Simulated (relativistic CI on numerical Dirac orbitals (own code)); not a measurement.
Method of calculation: Dirac-Coulomb-Breit CI, orbitals from a KLI potential per configuration, model QED (radiative potential, 1s self-energy scaled to tabulated hydrogen-like ionisation energies up to Z = 110 and extrapolated), unscaled Slater integrals (own radial code, finite nucleus).

The strongest absorption lines from the ground level of an ion, among the configurations computed and to levels below about 58100 eV (vacuum wavelength in Å, gf): 0.2327 (2.1e-05), 0.2413 (0.03), 0.2507 (0.057), 0.2953 (0.07), 0.3313 (0.014), 0.3325 (0.25), 0.7732 (0.65), 66.457 (0.0014).

Q: Which ion is it?
A. Mt¹⁰⁵⁺
B. Og¹¹²⁺
C. Og¹¹⁴⁺
D. Og¹¹⁶⁺

A: C. Og¹¹⁴⁺ has 4 electrons and the ground level 2s2 1S_0; the strongest line goes to 2s 2p 1P°_1. The pattern of lines fixes the number of electrons, and along that sequence the line energies rise steadily with the charge (about as its square where n changes within one kind of shell, about linearly where n is kept but much faster in heavy ions where fine structure, which grows about as Z⁴, sets the gap, and irregularly where shells cross), which fixes Z. Configurations outside the model, such as inner-shell arrays, can give stronger lines. At this charge energies of transitions that change n are usually good to better than 1 %, and those within a shell (Δn = 0) to a few per cent.

LS names give the leading component of a level, which can be under half, so a name can repeat, a term be missing and a line seem to break the LS rules.

Run time: the run behind this took 1.9 s (wall time) on one thread (processor not recorded).
